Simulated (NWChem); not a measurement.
```tsv
	SMILES	formula	geometry optimised at
A	C#C[SiH2]F	C2H3FSi	PBE0/def2-SVP
B	[NH2][Cd][SiH3]	CdSiNH5	PBE0/def2-SVP
C	B(NC)O	CH6BNO	PBE0/def2-SVP
D	[Ba](<-[OH2])([F])(<-[OH2])[F]	BaH4O2F2	PBE0/def2-SVP
```

### Question
Rank by dipole moment, lowest first, as NWChem gives it at Hartree-Fock/def2-SVP; def2 core potentials past Kr. Flexible species stand in one conformer each, which need not be the lowest.

### Answer
B (1.25 D), A (2.10 D), C (3.01 D), D (8.38 D)
